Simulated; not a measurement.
Input:
A basis named .json is the Basis Set Exchange file of that set.

Input:
```yaml
crystal:
  periodic: [false, false, false]
  atoms:
    - {symbol: C, position_ang: [-0.13704582, -0.51533626, -0.94136449]}
    - {symbol: C, position_ang: [-1.25989771, -0.60727356, 0.06419813]}
    - {symbol: Cl, position_ang: [-2.05367731, 1.18681658, 0.04822988]}
    - {symbol: C, position_ang: [1.09985487, 0.21190739, -0.43394654]}
    - {symbol: Cl, position_ang: [2.14301352, -0.80070708, 0.68655903]}
    - {symbol: H, position_ang: [0.14458868, -1.54118430, -1.21526243]}
    - {symbol: H, position_ang: [-0.38720526, 0.00380284, -1.89413215]}
    - {symbol: H, position_ang: [-2.08262904, -1.14643420, -0.42627624]}
    - {symbol: H, position_ang: [1.77630394, 0.50116693, -1.23813434]}
    - {symbol: H, position_ang: [0.81275831, 1.08300156, 0.14907087]}
basis:
  gaussian:
    orbitals: aug-cc-pV_T+d_Z.json
total_charge: -1
magnetization: {spin_polarized: false}
correlation: {method: ccsd_t, electrons: outside_noble_gas}
```

Question: Predict the final energy.

Answer: -1036.57372 Eh (CCSD(T)/aug-cc-pV(T+d)Z). The basis has 363 functions.

It need not be the lowest isomer of its formula. Whether it binds its extra electron was not tested at this geometry.
